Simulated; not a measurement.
Consider the formal exchange of groups at the Si–I bond: `C[Si](Cl)(Cl)I` + `F/C=C/Cl` → `C[Si](Cl)(Cl)Cl` + `F/C=C\I`.

Calculated with an electronic-structure code (gas phase, PBE0-D4/def2-TZVP geometries, no zero-point term in ΔE). CBS: MP2 limit from def2 TZ/QZ plus the TZ coupled-cluster correction, frozen cores. Double bonds are as drawn, so ΔE can hold a change between cis and trans. DFT in def2-TZVPP. B3LYP here is the variant with VWN-RPA as its local correlation; programs differ in this. Elements past krypton have def2 core potentials. For I outer-core shells are correlated without core-valence functions, which leaves a few kJ/mol of doubt a bond.

`C[Si](Cl)(Cl)I`:

Z-matrix (Å, degrees):
```
C
Si 1 1.845
H 1 1.091 2 110.0
H 1 1.092 2 109.6 3 -120.0
H 1 1.092 2 109.9 3 120.1
Cl 2 2.042 1 110.2 3 60.4
Cl 2 2.042 1 110.1 3 179.5
I 2 2.430 1 110.9 3 -60.1
```

`F/C=C/Cl`:

Z-matrix (Å, degrees):
```
C
C 1 1.320
F 1 1.333 2 120.7
H 1 1.083 2 125.5 3 -179.9
Cl 2 1.713 1 121.4 3 180.0
H 2 1.081 1 122.6 3 -0.0
```

`C[Si](Cl)(Cl)Cl`:

Z-matrix (Å, degrees):
```
C
Si 1 1.841
H 1 1.092 2 110.0
H 1 1.092 2 110.0 3 120.0
H 1 1.092 2 110.0 3 -120.0
Cl 2 2.039 1 110.7 3 180.0
Cl 2 2.039 1 110.7 3 -60.0
Cl 2 2.039 1 110.6 3 60.0
```

`F/C=C\I`:

Z-matrix (Å, degrees):
```
C
C 1 1.319
F 1 1.327 2 123.6
H 1 1.085 2 123.4 3 -180.0
I 2 2.062 1 123.8 3 -0.0
H 2 1.080 1 120.1 3 180.0
```

```json
{"level": "PBE-D4", "ΔE (kcal/mol)": "-7.7", "difference from CCSD(T)/CBS": "1.5"}
{"level": "r2SCAN-D4", "ΔE (kcal/mol)": "-9.2", "difference from CCSD(T)/CBS": "0.0"}
{"level": "PBE0-D4", "ΔE (kcal/mol)": "-7.8", "difference from CCSD(T)/CBS": "1.4"}
{"level": "B3LYP-D4", "ΔE (kcal/mol)": "-9.0", "difference from CCSD(T)/CBS": "0.2"}
{"level": "ωB97X-V", "ΔE (kcal/mol)": "-9.0", "difference from CCSD(T)/CBS": "0.2"}
{"level": "ωB97M-V", "ΔE (kcal/mol)": "-9.3", "difference from CCSD(T)/CBS": "-0.1"}
{"level": "B2PLYP", "ΔE (kcal/mol)": "-9.7", "difference from CCSD(T)/CBS": "-0.5"}
{"level": "PBE", "ΔE (kcal/mol)": "-7.8", "difference from CCSD(T)/CBS": "1.4"}
{"level": "r2SCAN", "ΔE (kcal/mol)": "-9.2", "difference from CCSD(T)/CBS": "0.0"}
{"level": "PBE0", "ΔE (kcal/mol)": "-7.9", "difference from CCSD(T)/CBS": "1.3"}
{"level": "B3LYP", "ΔE (kcal/mol)": "-9.2", "difference from CCSD(T)/CBS": "0.0"}
{"level": "HF/def2-TZVPP", "ΔE (kcal/mol)": "-9.5", "difference from CCSD(T)/CBS": "-0.3"}
{"level": "MP2/def2-TZVPP", "ΔE (kcal/mol)": "-10.0", "difference from CCSD(T)/CBS": "-0.8"}
{"level": "SCS-MP2/def2-TZVPP", "ΔE (kcal/mol)": "-10.2", "difference from CCSD(T)/CBS": "-1.0"}
{"level": "CCSD/def2-TZVPP", "ΔE (kcal/mol)": "-10.2", "difference from CCSD(T)/CBS": "-1.0"}
{"level": "CCSD(T)/def2-TZVPP", "ΔE (kcal/mol)": "-10.2", "difference from CCSD(T)/CBS": "-1.0"}
{"level": "HF/def2-QZVPP", "ΔE (kcal/mol)": "-9.7", "difference from CCSD(T)/CBS": "-0.5"}
{"level": "MP2/def2-QZVPP", "ΔE (kcal/mol)": "-9.5", "difference from CCSD(T)/CBS": "-0.3"}
{"level": "SCS-MP2/def2-QZVPP", "ΔE (kcal/mol)": "-9.7", "difference from CCSD(T)/CBS": "-0.5"}
{"level": "HF/CBS(def2)", "ΔE (kcal/mol)": "-9.7", "difference from CCSD(T)/CBS": "-0.5"}
{"level": "MP2/CBS(def2)", "ΔE (kcal/mol)": "-9.0", "difference from CCSD(T)/CBS": "0.2"}
{"level": "CCSD/CBS(def2)", "ΔE (kcal/mol)": "-9.2", "difference from CCSD(T)/CBS": "0.0"}
{"level": "CCSD(T)/CBS", "ΔE (kcal/mol)": "-9.2", "difference from CCSD(T)/CBS": "0"}
```

Largest T1 diagnostic among the species: 0.011.

CCSD(T)/CBS has its own doubt, a few kJ/mol and more with outer-core shells, so smaller differences from it don't rank the levels.

Wall-clock times of runs on species here (6 to 8 atoms): PBE-D4/def2-TZVPP single point (4 runs), 1.2 to 2 s each; r2SCAN-D4/def2-TZVPP single point (4 runs), 2.2 to 4.1 s each; wB97X-V/def2-TZVPP single point (4 runs), 3.8 to 7 s each; wB97M-V/def2-TZVPP single point (4 runs), 5 to 10 s each; PBE0-D4/def2-TZVP relaxation (4 runs), 12 to 20 s each; PBE0-D4/def2-TZVP vibrational analysis (3 runs), 45 to 96 s each. They ran on 2 to 4 threads of Intel Xeon Platinum 8581C (where recorded). Some hosts were shared, and the program was a development build.
